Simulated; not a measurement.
C₂₀H₁₂ClCrN₄⁺, that is CrCl porphine with one electron fewer. The state is a triplet with charge 1. Geometry PBE-D4/def2-SVP, that of the neutral quartet.

Cartesian coordinates in Å:
```
C 1.388 2.643 3.092
C 1.914 3.288 2.001
C 1.551 2.505 0.840
C 1.896 2.832 -0.473
C 1.567 2.087 -1.607
C 1.943 2.440 -2.957
C 1.429 1.469 -3.778
C 0.739 0.526 -2.927
C 0.072 -0.612 -3.385
C -0.590 -1.542 -2.581
C -1.266 -2.720 -3.079
C -1.791 -3.365 -1.987
C -1.434 -2.578 -0.827
C -1.790 -2.898 0.485
C -1.450 -2.160 1.620
C -1.821 -2.517 2.971
C -1.307 -1.545 3.792
C -0.624 -0.598 2.940
C 0.032 0.547 3.397
C 0.707 1.469 2.595
N 0.825 1.393 1.220
N -0.710 -0.993 1.619
N -0.692 -1.476 -1.205
N 0.842 0.910 -1.604
H 1.451 2.927 4.150
H 2.500 4.214 1.971
H 2.478 3.752 -0.626
H 2.531 3.325 -3.229
H 1.504 1.386 -4.869
H 0.071 -0.792 -4.469
H -1.322 -3.008 -4.135
H -2.370 -4.295 -1.956
H -2.386 -3.809 0.637
H -2.403 -3.405 3.244
H -1.377 -1.466 4.884
H 0.018 0.737 4.479
Cr -0.136 0.085 -0.015
Cl -1.990 1.243 -0.225
```

Single mean-field runs in def2-TZVP are fitted with def2-universal-jkfit. At PBE-D4/def2-TZVP, r2SCAN-D4/def2-TZVP, PBE0-D4/def2-TZVP the charge 1 triplet is spin-contaminated (final ⟨S²⟩ up to 3.11, 2.00 for a pure state). At PBE-D4/def2-TZVP the gap within one spin of the charge 1 triplet nearly closes, so an electron or hole may be smeared out by delocalisation error. The order of the spin states hangs on the level: the quintet lies 0.11 eV below the triplet at PBE0-D4/def2-TZVP, but 0.14 eV above it at PBE-D4/def2-TZVP.

Task: Estimate the α-spin orbital energies around the gap (eV) with PBE-D4/def2-TZVP, r2SCAN-D4/def2-TZVP, PBE0-D4/def2-TZVP.

Result: 
```csv
orbital,PBE-D4/def2-TZVP,r2SCAN-D4/def2-TZVP,PBE0-D4/def2-TZVP
HOMO−5,-9.77,-9.84,-10.71
HOMO−4,-9.75,-9.65,-10.53
HOMO−3,-9.72,-9.65,-10.53
HOMO−2,-8.84,-9.05,-10.19
HOMO−1,-8.83,-8.80,-10.19
HOMO,-8.78,-8.80,-9.58
LUMO,-8.77,-8.68,-8.24
LUMO+1,-7.42,-6.55,-5.83
LUMO+2,-6.55,-6.44,-5.83
LUMO+3,-6.54,-6.44,-5.67
LUMO+4,-5.91,-5.16,-4.17
LUMO+5,-5.18,-4.95,-4.15
β HOMO,-8.80,-8.81,-9.25
β LUMO,-7.30,-6.90,-6.40
```

Wall times with 38 atoms in the input: PBE0-D4/def2-TZVP single point, 38 s; PBE-D4/def2-TZVP single point, 43 s; r2SCAN-D4/def2-TZVP single point, 45 s. They ran on one NVIDIA H100 GPU, with 2 threads of AMD EPYC 7R13. Launch command: `dft run in.yaml --threads 2 --pin off --events-out ev --progress --plain --max-ram 32768MiB --backend cuda --devices 0, --max-vram 18GiB`. This isn't a like-for-like benchmark. The hosts and some GPUs were shared, so the times are rough. The program was a development build.
